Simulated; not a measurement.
The gradient vanishes at this geometry of SiCCl2.

```xyz
4

Si    -0.4297    -0.5594    -1.0384
C     -0.2981    -0.3878     0.8345
Cl     1.5275    -0.4203     0.1021
Cl    -0.7998     1.3676     0.1018
```
Charge 0, spin multiplicity 1.

Problem. Is this stationary point a minimum or a saddle point for frozen-core MP2/def2-TZVP, restricted? Give the evidence from the Hessian.

Solution. Minimum. Harmonic wavenumbers (cm⁻¹): 226, 236, 376, 444, 495, 755. Another start of this set ends 21.1 kcal/mol lower at this level ([Si]=C(Cl)Cl; Cs).
